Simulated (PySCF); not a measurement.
In(Cl)2(NHMe) (CH4Cl2InN), SMILES C[NH][In]([Cl])[Cl]. Geometry: r2SCAN-D4/def2-SVP. The structure was generated by enumeration; whether it is a known compound was not checked. The def2 effective core potentials stand for the cores of In; spin–orbit coupling is left out. One conformer was computed; it need not be the lowest.

### Question
Give the equilibrium geometry at r2SCAN-D4/def2-SVP (PySCF confirms it by a frequency run) as a Z-matrix. (The exact figures need the calculation; the answer reports its results.)

### Answer
One answer among several that fit: 
```
N
H 1 1.0178
C 1 1.4519 2 113.70
H 3 1.1012 1 110.10 2 177.48
H 3 1.1057 4 106.87 1 -120.16
H 3 1.1072 4 107.26 5 -115.13
In 1 2.0123 2 116.03 3 152.43
Cl 7 2.3385 1 122.89 2 19.76
Cl 7 2.3427 1 118.44 2 -169.20
```
Charge 0, spin multiplicity 1.
